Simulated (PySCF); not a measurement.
Gas-phase reaction: 4 GaH3 + 3 C4H8 (1-butene) ⇌ 4 Ga(CH3)3

Computed with PySCF and rigid-rotor harmonic-oscillator thermochemistry at 1 bar. † marks an energy on the PBE0/def2-TZVP geometry and frequencies; other levels use their own. MP2 and CCSD(T) freeze the core. 6-31G* has spherical d functions here. All species are closed-shell singlets. B3LYP is the form with VWN-RPA correlation. Ga: all electrons, no relativistic terms. GaH3: computed as isolated molecules; such fragments, hydroxides, amides, oligomers or adducts are transient or little studied in the gas. MP2 isn't extrapolated to the basis-set limit. CCSD(T) isn't extrapolated to the basis-set limit.

```json
[
 {"level": "B3LYP/6-31G*", "ΔH°(298 K), kJ": "-560"},
 {"level": "B3LYP/def2-TZVP†", "ΔH°(298 K), kJ": "-572"},
 {"level": "CCSD(T)/def2-SVP†", "ΔH°(298 K), kJ": "-520"},
 {"level": "HF/6-31G*", "ΔH°(298 K), kJ": "(withheld)"},
 {"level": "MP2/def2-TZVPP†", "ΔH°(298 K), kJ": "-717"},
 {"level": "PBE0/def2-QZVP†", "ΔH°(298 K), kJ": "-647"},
 {"level": "PBE0/def2-SVP†", "ΔH°(298 K), kJ": "-606"},
 {"level": "PBE0/def2-TZVP", "ΔH°(298 K), kJ": "(withheld)"},
 {"level": "ωB97M-V/def2-TZVP†", "ΔH°(298 K), kJ": "(withheld)"},
 {"level": "ωB97X-V/def2-TZVP†", "ΔH°(298 K), kJ": "(withheld)"}
]
```

### Question
What belongs in the gaps?

### Answer

- HF/6-31G*, ΔH°(298 K), kJ: -467
- PBE0/def2-TZVP, ΔH°(298 K), kJ: -644
- ωB97M-V/def2-TZVP†, ΔH°(298 K), kJ: -624
- ωB97X-V/def2-TZVP†, ΔH°(298 K), kJ: -626
